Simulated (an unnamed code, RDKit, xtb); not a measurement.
Species: tetramethylsilane, C4H12Si, charge 0, multiplicity 1. SMILES: C[Si](C)(C)C

Atoms: C1, Si2, C3, C4, C5, H6, H7, H8, H9, H10, H11, H12, H13, H14, H15, H16, H17. Bonds: C1-Si2, C1-H6, C1-H7, C1-H8, Si2-C3, Si2-C4, Si2-C5, C3-H9, C3-H10, C3-H11, C4-H12, C4-H13, C4-H14, C5-H15, C5-H16, C5-H17.

Optimised bond lengths (Å) and angles (degrees) at several levels: GFN-FF with xtb; UFF with RDKit; B3LYP-D3(BJ)/def2-TZVP with the unnamed code; PBE0/def2-TZVP with the unnamed code; wB97X-V/def2-TZVP with the unnamed code.

```
coordinate  GFN-FF    UFF  B3LYP-D3(BJ)/def2-TZVP  PBE0/def2-TZVP  wB97X-V/def2-TZVP
----------  ------  -----  ----------------------  --------------  -----------------
C1-Si2       1.871  1.867                     [?]           1.878              1.879
C1-H6        1.087  1.109                     [?]           1.094              1.095
Si2-C3       1.871  1.867                     [?]           1.878              1.879
Si2-C1-H6    110.1  109.4                   111.2           111.2              111.2
H6-C1-H7     108.8  109.5                   107.7           107.7              107.7
C1-Si2-C3    109.5  109.5                   109.5           109.5              109.5
```

### Question
Complete the blanks.

### Answer

- C1-Si2, B3LYP-D3(BJ)/def2-TZVP: 1.880
- C1-H6, B3LYP-D3(BJ)/def2-TZVP: 1.093
- Si2-C3, B3LYP-D3(BJ)/def2-TZVP: 1.880
